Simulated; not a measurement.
Trial structure: [GaF2]+ (intended: SMILES [F][Ga+][F]), all coordinates scaled by 1.25.

```xyz
3

Ga     0.0420     0.0225     0.0119
F     -0.2596     1.6374    -1.4415
F      0.2176    -1.6599     1.4296
```
Charge +1, spin multiplicity 1.

Problem. Describe the outcome of relaxing it with PBE-D3(BJ)/def2-TZVP, restricted.

Solution. After 7 energy evaluations the energy has fallen by 354.3 kJ/mol and the intended bonds are there. Against the start: Newly counted as bonds: Ga1–F2 (2.19 → 1.68 Å), Ga1–F3 (2.21 → 1.68 Å). The end point (D∞h): minimum.

Final geometry:
Distances (Å): Ga1–F2 1.680, Ga1–F3 1.680; angles (°): F2–Ga1–F3 180.0.

Bonds are judged by distance (1.2 times the sum of covalent radii, 1.32 for bridging hydrogen, 1.5 where pieces are held stiffly; atoms across a flat four-ring of two O, N, S or halogen bridges, and doubly bridged s-block atoms, are not joined).

The first relaxation and Hessian took very roughly 23 core-seconds.
